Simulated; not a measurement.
Results of a calculation; reference values are marked as such.
Lv I, configuration [Rn] 5f14 6d10 7s2 7p4 (a chosen configuration; the ground configuration is not known). Level of theory: scalar-relativistic Kohn-Sham, PBE, spin-polarised, spherical densities, point nucleus; open shells are filled with parallel spins first (spin-orbit coupling, left out, can overturn this in heavy ions) (a radial shooting solver on a logarithmic mesh with Libxc functionals).

Local quantities along the radius. ELF = 1/(1 + alpha^2) is the electron localisation function; alpha = (tau - tau_W)/tau_unif compares the Pauli kinetic energy density with that of the uniform gas (summed over spins). tau is taken from the large components.

| r (bohr) | ELF | alpha |
|---|---|---|
| 0.0007001 | 1.000 | 0.01161 |
| 0.0009642 | 1.000 | 0.01582 |
| 0.001328 | 0.999 | 0.02252 |
| 0.001829 | 0.999 | 0.03397 |
| 0.002518 | 0.997 | 0.05533 |
| 0.003468 | 0.990 | 0.09949 |
| 0.004776 | 0.961 | 0.2012 |
| 0.006577 | 0.830 | 0.4518 |
| 0.009057 | 0.507 | 0.9865 |
| 0.01247 | 0.329 | 1.428 |
| 0.01718 | 0.487 | 1.027 |
| 0.02365 | 0.727 | 0.6120 |
| 0.03257 | 0.720 | 0.6235 |
| 0.04486 | 0.423 | 1.169 |
| 0.06178 | 0.424 | 1.165 |
| 0.0844 | 0.686 | 0.6770 |
| 0.1162 | 0.498 | 1.004 |
| 0.1601 | 0.414 | 1.189 |
| 0.2204 | 0.698 | 0.6574 |
| 0.3035 | 0.387 | 1.259 |
| 0.418 | 0.502 | 0.9962 |
| 0.5757 | 0.609 | 0.8019 |
| 0.7928 | 0.433 | 1.144 |
| 1.092 | 0.552 | 0.9006 |
| 1.503 | 0.515 | 0.9700 |
| 2.07 | 0.451 | 1.103 |
| 2.851 | 0.514 | 0.9720 |
| 3.927 | 0.503 | 0.9942 |
| 5.407 | 0.223 | 1.865 |
| 7.447 | 0.020 | 6.952 |
| 10.26 | 0.000 | 56.32 |

On this mesh the ELF has minima near r = 0.012, 0.053, 0.14, 0.36, 0.79, 2.1 bohr, which separate the shells, and maxima near 0.028 (0.76), 0.084 (0.69), 0.22 (0.70), 0.49 (0.64), 1.3 (0.56), 3.3 (0.54).

Timing: the calculation behind this took 0.43 s of wall time on one thread (processor not recorded).
